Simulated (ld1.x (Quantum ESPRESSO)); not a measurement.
# How hard is this radium TM potential?

```
Element                 : Ra (Z = 88)
Generator               : ld1.x (Quantum ESPRESSO) 7.5
Type                    : norm-conserving Troullier–Martins (Kleinman–Bylander form)
Functional              : LDA (PZ)
Relativity              : scalar-relativistic
Frozen core             : [Rn]
Valence charge          : 2
Reference configuration : 6d0 7s2 7p0
Partial waves           : 7p (bound, empty): rc 4.20 bohr; 6d (bound, empty): rc 4.20 bohr; 7s (bound): rc 3.55 bohr
Local potential         : the s channel
Core correction         : a·sin(br)/r model core inside 2.55 bohr
```

The pseudo-atom Hamiltonian at the reference potential is diagonalised in spherical Bessel functions j_l(qr) that vanish at 20 bohr, with q² up to the cutoff. All-electron valence levels (Ry): 7p -0.0777, 6d -0.1056, 7s -0.2517.

Task: How do the lowest levels (Ry) of each channel move with the cutoff, and are there ghosts?

Result:

```tsv
cutoff (Ry)	p #1	d #1	s #1	f #1	Σ f·Δε (mRy)
8	-0.0775	-0.1055	-0.2514	0.0865	0.6
10	-0.0776	-0.1056	-0.2515	0.0865	0.4
12	-0.0776	-0.1056	-0.2517	0.0865	0.1
400	-0.0776	-0.1056	-0.2517	0.0865	0.0
```

Result: no extra level below or beside the all-electron valence levels (p, d, s, f tested); 10 mRy is reached at 6 Ry and 1 mRy at 8 Ry.

Run time: the run behind this took 1.8 s of wall time on one thread (processor not recorded).
